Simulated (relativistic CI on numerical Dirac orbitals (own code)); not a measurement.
Radial Dirac CI calculation of Am32+.

Command:

```sh
python run_levels.py task.json out
```

Input:

```
atom Am  Z=95  charge=32  electrons=63
nucleus A=243  rms_radius_fm=5.9048
hamiltonian dirac-coulomb  breit=on  qed=on  c_scale=1
orbitals kli  potential=per-configuration
slater_scale 1
correlation none
mixing on
grid step=0.0125 r_max=6.1
scf mixing=0.4 start=green max_iterations=50 tolerance=1e-14 node_fill=0.05
configurations
  [Kr] 4d10 4f14 5s2 5p
end
```

Output:

```
SCF 1: [Kr] 4d10 4f14 5s2 5p
 iter      energy (Ha)   residual   last orbital (Ha)
    1    -29512.731086   8.98e+00    -64.70084
    2    -29898.702385   4.54e+00    -50.48440
    3    -30014.023695   5.69e-01    -38.73524
    4    -30016.889001   4.15e-01    -39.03655
    5    -30017.752030   3.64e-02    -37.98473
    6    -30017.755331   4.22e-03    -37.93427
    7    -30017.756466   1.12e-03    -37.92758
    8    -30017.756684   7.23e-05    -37.92890
    9    -30017.756702   1.39e-05    -37.92900
   10    -30017.756700   9.39e-08    -37.92898
   11    -30017.756700   2.24e-08    -37.92898
   12    -30017.756700   2.38e-10    -37.92898
   13    -30017.756700   3.28e-11    -37.92898
   14    -30017.756700   7.51e-12    -37.92898
   15    -30017.756700   1.58e-11    -37.92898
   16    -30017.756700   8.64e-13    -37.92898
   17    -30017.756700   9.42e-13    -37.92898
   18    -30017.756700   1.83e-12    -37.92898
   19    -30017.756700   5.03e-13    -37.92898
   20    -30017.756700   3.78e-13    -37.92898
   21    -30017.756700   1.08e-13    -37.92898
   22    -30017.756700   2.76e-13    -37.92898
   23    -30017.756700   2.67e-13    -37.92898
   24    -30017.756700   3.71e-13    -37.92898
   25    -30017.756700   2.23e-13    -37.92898
   26    -30017.756700   2.13e-13    -37.92898
   27    -30017.756700   2.20e-14    -37.92898
   28    -30017.756700   1.26e-13    -37.92898
   29    -30017.756700   2.62e-14    -37.92898
   30    -30017.756700   1.13e-13    -37.92898
   31    -30017.756700   6.23e-14    -37.92898
   32    -30017.756700   5.69e-14    -37.92898
   33    -30017.756700   2.06e-14    -37.92898
   34    -30017.756700   1.79e-14    -37.92898
   35    -30017.756700   2.27e-14    -37.92898
   36    -30017.756700   4.45e-14    -37.92898
   37    -30017.756700   3.86e-14    -37.92898
   38    -30017.756700   1.98e-14    -37.92898
   39    -30017.756700   1.09e-14    -37.92898
   40    -30017.756700   6.35e-14    -37.92898
   41    -30017.756700   3.43e-14    -37.92898
   42    -30017.756700   4.34e-14    -37.92898
   43    -30017.756700   2.05e-14    -37.92898
   44    -30017.756700   3.88e-14    -37.92898
   45    -30017.756700   9.76e-15    -37.92898
orbital energies (Ha): 4p3/2 -75.0245  4d3/2 -65.1656  4d5/2 -63.2380  4f5/2 -50.3129  4f7/2 -49.7808  5s -43.9238  5p1/2 -41.2465  5p3/2 -37.9290
configuration averages (Ha): Dirac-Coulomb, Breit, QED
  5p                          -30017.756700   41.929070   29.941615
levels: no., configuration, term, J, E (cm-1), weight
   1 5p                     2P*  1/2              0.0  1.00
   2 5p                     2P*  3/2         716488.5  1.00
lowest total energy -29948.062395 Ha
end: converged
```

Against the reference input this run has: SCF tolerance 1e-14. The reference run ends at -29948.062395 Ha with Breit and QED terms. The iteration limit was 50 against 150. The change (SCF tolerance 1e-14) leaves the energy and the levels as they were.

Run time about 0.13 s of CPU on one thread of Intel Xeon 6975P-C (shared host).
